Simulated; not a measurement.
Reactions of `CC1BC[SiH2]1`.

Calculated with an electronic-structure code (gas phase, PBE0-D4/def2-TZVP geometries, no zero-point term in ΔE). CCSD(T)/CBS is the MP2 limit (def2-TZVPP, def2-QZVPP) plus CCSD(T) − MP2 in def2-TZVPP, frozen cores. This one scheme is used for every species, atoms too. For atomizations the MP2-based limit and the directly extrapolated one differ by several kJ/mol either way, and by 10 to 25 for some Ge, Se and Sn compounds, so smaller differences from it don't rank the levels. DFT in def2-TZVPP. No spin–orbit coupling; open shells (•) take unrestricted orbitals. Spin–orbit coupling would lower the free atoms: a little for B, C, Si. Each species was taken in one conformer, which may not be the lowest.

```csv
reaction,ωB97M-V (kJ/mol),CCSD(T)/CBS(def2) (kJ/mol)
`CC1BC[SiH2]1` → `C=C([SiH3])BC`,40,33
`CC1BC[SiH2]1` + `O[SiH](F)S` → `CO[SiH](F)S` + `B1C[SiH2]C1`,50,53
`CC1BC[SiH2]1` → `B1C[SiH2]C1` + `[CH2]` (triplet),430,429
`CC1BC[SiH2]1` + H₂ → `B1C[SiH2]C1` + CH₄,-76,-74
`CC1BC[SiH2]1` → B• + 3 C• + 9 H• + Si•,5312,5278
`CC1BC[SiH2]1` → `CC1([SiH3])BC1`,120,121
`CC1BC[SiH2]1` → `BC(=C)[SiH2]C`,49,41
`CC1BC[SiH2]1` → `BC[SiH]1CC1`,76,78
`CC1BC[SiH2]1` → `BC(=C)C[SiH3]`,87,79
`CC1BC[SiH2]1` → `C=C[SiH2]BC`,90,81
```

Largest T1 diagnostic: 0.014, for B•.

Wall times of runs on species here (2 to 14 atoms): PBE0-D4/def2-TZVPP single point (13 runs), 0.05 to 6.5 s each; PBE0-D4/def2-TZVP vibrational analysis (11 runs), 0.15 s to 5.9 min each. They ran on 2 to 4 threads of various AMD EPYC, Arm Neoverse and Intel Xeon processors (where recorded). Some hosts were shared with other jobs. The program was a development build.
